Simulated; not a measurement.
A set of 12 reactions (group exchange), with CCSD(T)/CBS values in kJ/mol:

| reaction | ΔE |
| --- | --- |
| `C[SiH2][SiH]1B[SiH2]1` + SiH₄ → `[SiH3][SiH]1B[SiH2]1` + `C[SiH3]` | 0.0 |
| `BCC[SiH2]Cl` + `O[SiH2]F` → `BC[SiH](O)F` + `C[SiH2]Cl` | -81.8 |
| `[F][AlH][CH](F)[SiH3]` + `CC(=O)O` → `O=C(O)C[SiH3]` + `F[CH2][AlH][F]` | 3.5 |
| `C[C]1([AlH2])C=C1` + `OB([SiH3])O[SiH3]` → `[AlH2][B]([SiH3])O[SiH3]` + `CC1(O)C=C1` | 212.3 |
| `FB[SeH]` + `C[O][SnH]([Cl])[Cl]` → `C[O][Sn]([Cl])([Cl])[SeH]` + `BF` | -8.2 |
| `C[N]([GeH3])[SiH2]O` + `N=CS` → `N=C(S)[SiH2]O` + `C[NH][GeH3]` | 70.3 |
| `[F][Sn]([F])([F])[GeH3]` + `CC(=O)O` → `O=C(O)[CH2][GeH3]` + `[F][SnH]([F])[F]` | 78.9 |
| `NB(N)Br` + CH₄ → `CB(N)Br` + NH₃ | 83.4 |
| `[BH2][GaH][SiH2]C` + `[SiH3][AlH][Br]` → `[CH3][Al]([SiH3])[Br]` + `[BH2][GaH][SiH3]` | -13.5 |
| `FC([SiH3])[SeH]` + `[OH][SnH3]` → `[OH][SnH2][SeH]` + `FC[SiH3]` | -125.5 |
| `CO[SiH](F)[O][GeH3]` + `C=C` → `C=C[SiH](F)OC` + `[OH][GeH3]` | 134.5 |
| `CO[Si](Cl)(Cl)[SeH]` + `[SiH3]P` → `P[SiH2][SeH]` + `CO[SiH](Cl)Cl` | -7.5 |

Calculated with an electronic-structure code (gas phase, PBE0-D4/def2-TZVP geometries, no zero-point term in ΔE). CBS: MP2 limit from def2 TZ/QZ plus the TZ coupled-cluster correction, frozen cores. This one scheme is used for every species. DFT in def2-TZVPP. B3LYP here is the variant with VWN-RPA as its local correlation; programs differ in this. Elements past krypton have def2 core potentials. For Br, Ga, Ge, Se, Sn outer-core shells are correlated without core-valence functions, which leaves a few kJ/mol of doubt a bond. Scalar relativity is left out up to krypton. One conformer a species, not always the lowest.

Q: Give the mean, mean absolute and largest difference (level minus CCSD(T)/CBS, kJ/mol) for: PBE-D4, r2SCAN-D4, B3LYP-D4, ωB97X-V, B2PLYP, PBE, r2SCAN, B3LYP, HF/def2-TZVPP, CCSD(T)/def2-TZVPP, HF/def2-QZVPP, MP2/def2-QZVPP, SCS-MP2/def2-QZVPP, HF/CBS(def2). (Best estimate.)

A: The calculation gave: 
```csv
level,mean,mean absolute,largest
PBE-D4,-1.5,7.3,-21.0
r2SCAN-D4,0.1,4.5,10.4
B3LYP-D4,1.6,2.3,8.4
ωB97X-V,0.5,2.6,-7.8
B2PLYP,1.4,2.6,5.7
PBE,-1.8,8.0,-21.4
r2SCAN,0.0,4.8,11.8
B3LYP,1.0,3.8,11.6
HF/def2-TZVPP,2.1,7.3,20.0
CCSD(T)/def2-TZVPP,1.0,2.6,9.5
HF/def2-QZVPP,2.2,7.7,21.8
MP2/def2-QZVPP,1.2,2.6,14.9
SCS-MP2/def2-QZVPP,1.4,3.0,11.5
HF/CBS(def2),2.2,7.7,22.0
```

The largest T1 diagnostic in the set is 0.016, for `[SiH3][SiH]1B[SiH2]1` (customary mark 0.02).

CCSD(T)/CBS is a level of theory with its own doubt, and the functionals carry their triple-zeta basis error, so these figures describe this set and don't rank the functionals.

Wall times of runs on species here (4 to 14 atoms): PBE-D4/def2-TZVPP single point (47 runs), 0.3 to 7 s each on 2 to 4 threads, plus one NVIDIA H100 GPU for 5 of the runs; r2SCAN-D4/def2-TZVPP single point (47 runs), 0.6 to 7.5 s each on 2 to 4 threads, plus one NVIDIA H100 GPU for 5 of the runs; MP2/def2-QZVPP single point (36 runs), 6 to 41 s each on 2 to 4 threads, plus one NVIDIA H100 GPU for 5 of the runs; PBE0-D4/def2-TZVP vibrational analysis (33 runs), 1.7 s to 8.7 min each on 2 to 4 threads, plus one NVIDIA H100 GPU for one of the runs. They ran on various AMD EPYC, Arm Neoverse and Intel Xeon processors (where recorded). Some hosts and some GPUs were shared, and the program was a development build.
